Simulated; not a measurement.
Calculated with an electronic-structure code (gas phase, PBE0-D4/def2-TZVP geometries, no zero-point term in ΔE). CBS: def2 TZ/QZ extrapolation, frozen cores. Functionals use def2-TZVPP. One conformer a species, not always the lowest.

Consider the ligand exchange at a B–C bond: `CB(S)S` + NH₃ → `NB(S)S` + CH₄.

```json
{"level": "r2SCAN-D4", "ΔE (kJ/mol)": "-92.2"}
{"level": "PBE0", "ΔE (kJ/mol)": "-90.9"}
{"level": "HF/def2-TZVPP", "ΔE (kJ/mol)": "-100.5"}
{"level": "HF/CBS(def2)", "ΔE (kJ/mol)": "-100.5"}
```

Task: What does CCSD(T)/CBS give? (Best estimate.)

Result: the program gave: -90.5 kJ/mol. The listed levels differ from it by -1.7, -0.4, -10.0, -10.0 kJ/mol.

Largest T1 diagnostic among the species: 0.013.

In def2-TZVPP, CCSD(T) changes the Hartree–Fock value by +10.5 kJ/mol (the triples alone add +1.3 kJ/mol) and MP2 changes it by +9.1 kJ/mol.

CCSD(T)/CBS has its own doubt, a few kJ/mol and more with outer-core shells, so smaller differences from it don't rank the levels.

Wall-clock times of runs on species here: PBE0-D4/def2-TZVP relaxation (4 runs), 0.85 s to 3.4 min each. They ran on 2 threads of AMD EPYC 7R13 (where recorded). Some shared hosts; development build.
